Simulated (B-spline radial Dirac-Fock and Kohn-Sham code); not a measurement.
**Levels of muonic ²³⁰Ra**

Nucleus: ²³⁰Ra, Fermi distribution (skin thickness 2.3 fm), rms radius 5.7551 fm (measured, Angeli and Marinova 2013).

Method: the Dirac equation of a negative muon with reduced mass in the field of a spherical finite nucleus, with the Uehling potential to all orders; nuclear polarisation, deformation, hyperfine structure, self-energy, higher-order vacuum polarisation, relativistic recoil and electron screening are left out. Computed with a radial atomic solver. For strongly deformed nuclei the low levels mix with nuclear rotations, which this model lacks.

```tsv
level	binding (keV)	point nucleus, no QED (keV)	vacuum polarisation (keV)	⟨r⟩ (fm)
1s1/2	11480	24650	71.135	8.1
2s1/2	4020	6354	21.619	23.3
2p1/2	5473	6354	36.794	14.6
2p3/2	5264	5592	34.066	15.3
3s1/2	1992	2735	8.600	47.3
3p1/2	2443	2735	12.443	36.0
3p3/2	2390	2508	11.883	36.8
3d3/2	2512	2508	12.744	28.9
3d5/2	2456	2448	11.873	29.9
4d3/2	1408	1407	5.547	58.5
4d5/2	1385	1382	5.224	59.7
4f5/2	1387	1382	4.624	50.9
4f7/2	1374	1370	4.475	51.6
5f5/2	886.8	884.5	2.338	89.4
5f7/2	880.5	878.3	2.266	90.3
5g7/2	880.2	878.3	1.968	78.7
5g9/2	876.6	874.6	1.934	79.2
6g7/2	611.2	610.1	1.091	126.1
6g9/2	609.1	608.0	1.073	126.8
6h9/2	608.9	608.0	0.916	112.2
6h11/2	607.5	606.6	0.906	112.7
```

Problem. By how much does the finite nuclear size lower the 1s binding energy?

Solution. By 13250 keV, 53.73 % of the point-nucleus value (point value plus vacuum polarisation less the binding energy). The 1s orbit has ⟨r⟩ = 8.1 fm.
